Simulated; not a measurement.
`[SiH3]O[SiH2]Br` + CH₃OH → `CO[SiH2]O[SiH3]` + HBr at 400 K and 1 bar (ligand exchange at the Si–Br bond).

Computed with an electronic-structure code on PBE0-D4/def2-TZVP structures; ΔE is electronic, products minus reactants. CCSD(T)/CBS is the MP2 limit (def2-TZVPP, def2-QZVPP) plus CCSD(T) − MP2 in def2-TZVPP, frozen cores. This one scheme is used for every species. For Br outer-core shells are correlated without core-valence functions, which leaves a few kJ/mol of doubt a bond. Scalar relativity is left out up to krypton. Each species was taken in one conformer, which may not be the lowest.

```
          species  CCSD(T)/CBS energy (Eh)  H − E (kJ/mol)  S (J/(mol·K))
`[SiH3]O[SiH2]Br`              -3229.78766           159.7          408.9
            CH₃OH               -115.61712           151.2          252.6
`CO[SiH2]O[SiH3]`               -771.48835           275.8          437.3
              HBr              -2573.91920            27.6          207.2
```

H − E and S are ideal-gas, rigid-rotor, harmonic terms from PBE0-D4/def2-TZVP, for one conformer and one mirror image of each species. 1 Eh = 2625.50 kJ/mol, R = 8.31446 J/(mol·K).

By hand: ΔE, ΔH, ΔS and ΔG.

ΔE = (-771.48835) + (-2573.91920) − (-3229.78766) − (-115.61712) = -0.00277 Eh = -7.3 kJ/mol. Δ(H − E) = 275.8 + 27.6 − 159.7 − 151.2 = -7.5, so ΔH = -14.8 kJ/mol. ΔS = 437.3 + 207.2 − 408.9 − 252.6 = -17.0 J/(mol·K). ΔG = -14.8 − 400 × (-17.0)/1000 = -8.0 kJ/mol.

By hand: the equilibrium constant, and the temperature at which ΔG would vanish if ΔH and ΔS stayed fixed.

log₁₀ K = −ΔG/(RT ln 10) = 1.0. ΔG = 0 at ΔH/ΔS = 871 K, though so small a ΔS makes that figure unsure.

TΔS isn't small against ΔH here. A doubt of 5 kJ/mol in ΔE shifts log₁₀ K by 0.7 here. Other conformers and mirror images would add mixing entropy, several J/(mol·K) or more a flexible species. Modes under 60 cm⁻¹, often nearly free rotors, make the harmonic entropy too high. These are equilibria of isolated gas molecules and say nothing of rates. Largest T1 diagnostic: 0.011 (customary marks: 0.02 for closed shells, 0.045 for open ones).

Wall-clock times of runs on species here (2 to 13 atoms): PBE0-D4/def2-TZVPP single point (4 runs), 0.5 to 4.5 s each on 2 to 4 threads; PBE0-D4/def2-TZVP relaxation (4 runs), 2.5 s to 2.4 min each on 2 to 4 threads, plus one NVIDIA H100 GPU for one of the runs; MP2/def2-QZVPP single point (2 runs), 2.6 to 33 s each on 2 to 4 threads, plus one NVIDIA H100 GPU for one of the runs; CCSD(T)/def2-QZVPP single point (2 runs), 6.5 to 87 s each on 2 threads. They ran on AMD EPYC 7R13 or Arm Neoverse V1 (where recorded). Some hosts and some GPUs were shared, so the times are rough. The program was a development build.
